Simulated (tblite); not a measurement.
Compound: C4H4ClOP.
Structure used (GFN2-xTB), in Å, numbered top down from 1:
```
atom  x, y, z in Å
C1    -1.4824   -0.7181   -0.0703
C2    -0.1400   -0.0797   -0.0138
O3     0.9339   -0.8756    0.0364
C4     2.0756   -0.1794    0.0920
P5     1.9303    1.5214    0.0859
C6     0.1752    1.2492    0.0032
Cl7   -1.0034    2.4976   -0.0508
H8    -1.8368   -0.9477    0.9344
H9    -2.1906   -0.0424   -0.5407
H10   -1.4252   -1.6453   -0.6348
H11    2.9687   -0.7774    0.1326
```

Computed values, GFN2-xTB/tblite, gas phase, harmonic and unscaled. The method is semi-empirical: single wavenumbers can be off by several per cent or more. The optimisation stopped once no atom felt more than 0.01 eV/Å.

Lowest wavenumbers of the output (negative numbers stand for imaginary wavenumbers):
```
mode    cm-1
  1     -38.9
  2     161.6
  3     188.3
  4     259.8
  5     308.9
  6     424.9
  7     440.9
  8     551.9
```

Question: Is this structure a minimum?

Answer: Not by this Hessian. 1 mode is imaginary beyond 20i (39i cm⁻¹), so at this level the point lies at or near a first-order saddle. The curvature is small, so loose convergence or finite differences may be the whole cause.

Question: Which atoms move in the imaginary mode?

Answer: 39i: H8 (methyl hydrogen) 36 %, H9 (methyl hydrogen) 32 %, H10 (methyl hydrogen) 30 %. These are shares of the mass-weighted motion.

Question: What is the remedy?

Answer: Step along that mode in both directions, optimise again with tighter thresholds and repeat the frequencies. The zero-point energy of this point (44.3 kcal/mol) counts the 26 real modes alone, and thermal corrections from it aren't those of a minimum.
